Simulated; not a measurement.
Reactions of `COC(O)[SeH]`.

Gas-phase electronic energies from the program, PBE0-D4/def2-TZVP geometries. CCSD(T)/CBS adds triple-zeta CCSD(T) − MP2 to the extrapolated MP2 energy (def2 sets, frozen cores). This one scheme is used for every species. For Ge, Se outer-core shells are correlated without core-valence functions, which leaves a few kJ/mol of doubt a bond. Scalar relativity is left out up to krypton. One conformer a species, not always the lowest.

```json
{"reaction": "`COC(O)[SeH]` + `O[SiH2][SiH2]S` → `O[SiH2][SiH2][SeH]` + `COC(O)S`", "CCSD(T)/CBS(def2) (kJ/mol)": "-11"}
{"reaction": "`COC(O)[SeH]` + `NBF` → `NB(F)[SeH]` + `COCO`", "CCSD(T)/CBS(def2) (kJ/mol)": "?"}
{"reaction": "`COC(O)[SeH]` + `[CH3][GeH]([Cl])[Cl]` → `[CH3][GeH]([Cl])[SeH]` + `COC(O)Cl`", "CCSD(T)/CBS(def2) (kJ/mol)": "8"}
{"reaction": "`COC(O)[SeH]` + `C=N` → `N=C[SeH]` + `COCO`", "CCSD(T)/CBS(def2) (kJ/mol)": "?"}
{"reaction": "`COC(O)[SeH]` + BH₃ → `B[SeH]` + `COCO`", "CCSD(T)/CBS(def2) (kJ/mol)": "?"}
{"reaction": "`COC(O)[SeH]` + `BS` → `BSC(O)OC` + H₂Se", "CCSD(T)/CBS(def2) (kJ/mol)": "-12"}
{"reaction": "`COC(O)[SeH]` + `N[SiH2]CCl` → `N[SiH2]C[SeH]` + `COC(O)Cl`", "CCSD(T)/CBS(def2) (kJ/mol)": "-35"}
{"reaction": "`COC(O)[SeH]` + NH₃ → `COC(N)O` + H₂Se", "CCSD(T)/CBS(def2) (kJ/mol)": "-19"}
{"reaction": "`COC(O)[SeH]` + H₂Se → `[SeH][SeH]` + `COCO`", "CCSD(T)/CBS(def2) (kJ/mol)": "-50"}
{"reaction": "`COC(O)[SeH]` + `C=CCl` → `C=C(Cl)[SeH]` + `COCO`", "CCSD(T)/CBS(def2) (kJ/mol)": "-6"}
```

**Question.** Fill in the missing values. (An estimate is asked.)

**Answer.** The calculation gave: `COC(O)[SeH]` + `NBF` → `NB(F)[SeH]` + `COCO`: -98.3 kJ/mol; `COC(O)[SeH]` + `C=N` → `N=C[SeH]` + `COCO`: -24.8 kJ/mol; `COC(O)[SeH]` + BH₃ → `B[SeH]` + `COCO`: -151.5 kJ/mol.

Largest T1 diagnostic: 0.015, for `BS`.

Wall times of runs on species here (3 to 13 atoms): PBE0-D4/def2-TZVP relaxation (24 runs), 2 to 46 s each on 2 to 4 threads, plus one NVIDIA H100 GPU for one of the runs; PBE0-D4/def2-TZVP vibrational analysis (18 runs), 3.5 s to 2.9 min each on 2 to 4 threads. They ran on various AMD EPYC, Arm Neoverse and Intel Xeon processors (where recorded). Some hosts and some GPUs were shared, so the times are rough. The program was a development build.
